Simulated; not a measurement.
Reaction (formal exchange of groups at the Si–Ge bond): `[OH][GeH2][SiH2]S` + `FCNCF` → `FC[SiH2]S` + `[OH][GeH2][NH]CF`

Computed with an electronic-structure code on PBE0-D4/def2-TZVP structures; ΔE is electronic, products minus reactants. CCSD(T)/CBS adds triple-zeta CCSD(T) − MP2 to the extrapolated MP2 energy (def2 sets, frozen cores). DFT in def2-TZVPP. For Ge outer-core shells are correlated without core-valence functions, which leaves a few kJ/mol of doubt a bond. Scalar relativity is left out up to krypton. One conformer a species, not always the lowest.

```csv
level,ΔE (kJ/mol)
PBE-D4,-5.4
PBE0,-7.7
```

Problem. What does CCSD(T)/CBS give? (Best estimate.)

Solution. The calculation gave: -23.7 kJ/mol. The listed levels differ from it by 18.3, 16.0 kJ/mol.

Largest T1 diagnostic among the species: 0.012.

CCSD(T)/CBS has its own doubt, a few kJ/mol and more with outer-core shells, so smaller differences from it don't rank the levels.

Wall times of runs on species here: CCSD(T)/def2-TZVPP single point (4 runs), 84 s to 5.4 min each. They ran on 2 to 4 threads of various AMD EPYC and Arm Neoverse processors. Shared hosts; development build.
